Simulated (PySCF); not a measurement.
## GeHF3

The system: GeHF3, a small molecule; neutral, singlet. The structure was relaxed in the gas phase by PBE0-D3(BJ)/def2-SVP. No frequency run checks that it is a minimum.

SMILES: [F][GeH]([F])[F]

```
atom   x (Å)   y (Å)   z (Å)
 Ge1   0.035   0.012   0.100
  F2  -0.887  -1.363  -0.338
  F3   1.512  -0.103  -0.760
  F4  -0.796   1.370  -0.534
  H5   0.247   0.111   1.599
```

Shieldings: GIAO PBE0/pcSseg-2. Shifts are against computed references at the same level: H TMS (σ 31.24 ppm). Core levels by delta-SCF with SCAN, pcX-2 on the ionised atom and pcseg-1 elsewhere, spin-free X2C; from the vacuum level, for chosen atoms.

**Question.** Give the NMR and core-level values of the distinct atoms.

**Answer.** 
```json
{"atoms": "Ge1", "bonded to": "3 F + 1 H", "σ (ppm)": "1414.6", "δ (ppm)": "-", "core level (eV)": "-"}
{"atoms": "F2 F3 F4", "bonded to": "1 Ge", "σ (ppm)": "329.9", "δ (ppm)": "-", "core level (eV)": "1s 692.85"}
{"atoms": "H5", "bonded to": "1 Ge", "σ (ppm)": "25.09", "δ (ppm)": "6.16", "core level (eV)": "-"}
```

Values are those of this one static structure; atoms that internal rotation interchanges would show their mean in an NMR spectrum.

**Question.** By CAM-B3LYP/def2-SVPD (TDDFT singlets, Tamm-Dancoff triplets, ionisation by delta-SCF), where does absorption start, and what does vertical ionisation take?

**Answer.** The first singlet with intensity lies at 9.75 eV (f 0.281); what lies below it is dark. The lowest singlet lies at 9.68 eV (f 0.000), the strongest of the first 6 at 9.75 eV (f 0.281), the lowest triplet at 8.19 eV; vertical ionisation takes 14.39 eV.

Shieldings and excitations lack spin-orbit coupling, which matters at and next to atoms heavier than Zn.

The 3 runs behind this took 87 s in all, one thread each of Arm Neoverse N1 on a shared host, launched as `OMP_NUM_THREADS=1 python cluster_run.py task.json out`.
